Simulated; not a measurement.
Which is lower?

The two ends of one reaction step of CH6GaNS, closed shell (PBE0-D4/def2-TZVP).

A:

Ga1  (-0.234, 0.043, -0.179)
N2  (1.149, -0.428, -1.255)
S3  (-2.149, 0.518, -1.183)
H4  (-1.681, 0.306, -2.424)
C5  (-0.084, 0.150, 1.767)
H6  (1.103, -0.470, -2.258)
H7  (2.065, -0.655, -0.910)
H8  (0.727, -0.482, 2.132)
H9  (-1.015, -0.161, 2.242)
H10  (0.120, 1.179, 2.068)
(Å)

B:

Ga1  (-0.991, 0.104, -0.008)
N2  (0.665, -0.251, -1.413)
S3  (-2.587, 0.107, -1.298)
H4  (0.086, -0.300, -2.249)
C5  (-0.061, 0.224, 1.703)
H6  (1.341, 0.498, -1.527)
H7  (1.175, -1.123, -1.316)
H8  (0.476, -0.705, 1.911)
H9  (-0.770, 0.404, 2.512)
H10  (0.664, 1.041, 1.686)
(Å)

Program: an electronic-structure code. Basis: def2-TZVPP. Cores are frozen in the correlated methods. Filled d shells of the heavier atoms are correlated. The def2 sets are not built for correlating such inner shells, so the correlated values are less sure here. B3LYP uses VWN-RPA correlation.

(1) Which structure is lower at CCSD(T), and by how much? (To be estimated.)

The T1 diagnostic stays at or below 0.015.

Answers

(1) By the calculation: A, by 8.43 kcal/mol (electronic energy, against the other). By their contacts, A is CH₆GaNS ([CH3][Ga]([NH2])[SH]) and B is CH₆GaNS ([CH3][Ga]([NH3])[S]).

All methods give the same order:

```json
{"method": "SPW92", "E(B) − E(A) (kcal/mol)": "6.06"}
{"method": "PBE-D4", "E(B) − E(A) (kcal/mol)": "5.40"}
{"method": "BLYP-D4", "E(B) − E(A) (kcal/mol)": "5.57"}
{"method": "r2SCAN-D4", "E(B) − E(A) (kcal/mol)": "6.74"}
{"method": "B97M-V", "E(B) − E(A) (kcal/mol)": "5.68"}
{"method": "PBE0-D4", "E(B) − E(A) (kcal/mol)": "7.06"}
{"method": "B3LYP-D4", "E(B) − E(A) (kcal/mol)": "7.04"}
{"method": "r2SCAN0-D4", "E(B) − E(A) (kcal/mol)": "7.69"}
{"method": "BHLYP-D4", "E(B) − E(A) (kcal/mol)": "8.81"}
{"method": "CAM-B3LYP-D4", "E(B) − E(A) (kcal/mol)": "9.36"}
{"method": "wB97X-V", "E(B) − E(A) (kcal/mol)": "9.98"}
{"method": "wB97M-V", "E(B) − E(A) (kcal/mol)": "8.28"}
{"method": "B2PLYP", "E(B) − E(A) (kcal/mol)": "7.41"}
{"method": "PBE-QIDH", "E(B) − E(A) (kcal/mol)": "8.30"}
{"method": "RPA on PBE", "E(B) − E(A) (kcal/mol)": "8.69"}
{"method": "HF", "E(B) − E(A) (kcal/mol)": "10.35"}
{"method": "MP2", "E(B) − E(A) (kcal/mol)": "8.22"}
{"method": "CCSD", "E(B) − E(A) (kcal/mol)": "9.55"}
{"method": "CCSD(T)", "E(B) − E(A) (kcal/mol)": "8.43"}
```

Labels in which every atom is bracketed show which atoms are joined, not bond orders.

For scale, one of the runs: CCSD(T)/def2-TZVPP, 236 basis functions, launched by `dft run in.yaml --threads 4 --pin off --events-out ev --progress --plain --max-ram 9574MiB`. The run took 3.1 min on 4 CPU threads of an Intel Xeon (shared host), with 4.2 GiB of host memory at its peak.
